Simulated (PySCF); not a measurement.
Intended: N₂, charge +1, doublet, at a GFN2-xTB geometry (a state made from the parent by changing its charge; the spin is typed, not shown lowest), CCSD/3-21G run with PySCF.

The PySCF input:
```python
from pyscf import gto, scf, cc

mol = gto.Mole()
mol.atom = '''
    N    -0.00000000   -0.00000000   -0.53416778
    N     0.00000000    0.00000000    0.53416778
'''
mol.basis = '3-21g'
mol.charge = 1
mol.spin = 2
mol.verbose = 4
mol.build()

mf = scf.UHF(mol)
mf.kernel()

mycc = cc.CCSD(mf)
mycc.kernel()
print('E(CCSD) = %.10f' % mycc.e_tot)
```

Output, abridged:

```
Traceback (most recent call last):
  File "input.py", line 12, in <module>
  File "site-packages/pyscf/gto/mole.py", line 2604, in build
  File "site-packages/pyscf/gto/mole.py", line 2392, in nelec
RuntimeError: Electron number 13 and spin 2 are not consistent
Note mol.spin = 2S = Nalpha - Nbeta, not 2S+1
```

Question: Diagnose this run.

Answer: spin was given the multiplicity 2S+1, but PySCF reads 2S. The program stops before any SCF cycle: `RuntimeError: Electron number 13 and spin 2 are not consistent`. Mend: spin=1.
```diff
 mol.charge = 1
-mol.spin = 2
+mol.spin = 1
 mol.build()
```
The mended run converges to -107.98073 Eh.
